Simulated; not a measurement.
Harmonic frequencies (cm⁻¹) at PBE0-D4/def2-TZVP from the program: 76, 110, 130, 157, 236, 378, 422, 514, 573, 636, 690, 723, 778, 844, 894, 931, 958, 1094, 1139, 1146, 1153, 1357, 1405, 1454, 1487, 1512, 1634, 2135, 2179, 2596, 2995, 3066, 3110, 3578, 3587, 3677.

Each molecule was computed in one conformer, which needn't be the lowest.

Which molecule is it?
A. `CN[SiH2]BN`
B. `C=[C]([AlH2])SC`
C. `CB[SiH](N)N`
D. `C[CH2][AlH][CH2]N`

A.

Wall times of runs on species here: PBE0-D4/def2-TZVP vibrational analysis (4 runs), 2.5 to 9.6 min each. They ran on 4 threads of Arm Neoverse V1 or Intel Xeon Platinum 8488C (where recorded). Some shared hosts; development build.
